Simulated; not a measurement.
H5GeNSi, SMILES `[NH2][Ge][SiH3]` (charge 0, multiplicity 1).

Cartesian coordinates (Å):
SMILES: [SiH3][Ge][NH2]
```xyz
8

N      1.7926    -0.0383    -0.0247
Ge     0.6882    -1.2610     0.7448
Si    -1.3514    -0.0373     0.0577
H      1.5101     0.7925    -0.5217
H      2.7951    -0.1405     0.0158
H     -2.1706     0.3598     1.2412
H     -2.2288    -0.8837    -0.8042
H     -1.0353     1.2086    -0.7089
```
Charge 0, spin multiplicity 1.

**Question.** Give the natural occupations of the active orbitals, the CASSCF energy and the corrected energy for SC-NEVPT2@CASSCF(2e,2o)/cc-pVTZ // PBE0-D3(BJ)/def2-TZVP, with no orbitals frozen.

**Answer.** 
The natural occupations is 1.98, 0.02, the CASSCF energy comes out as -2421.7455 Ha and the corrected energy is -2422.2452 Ha.
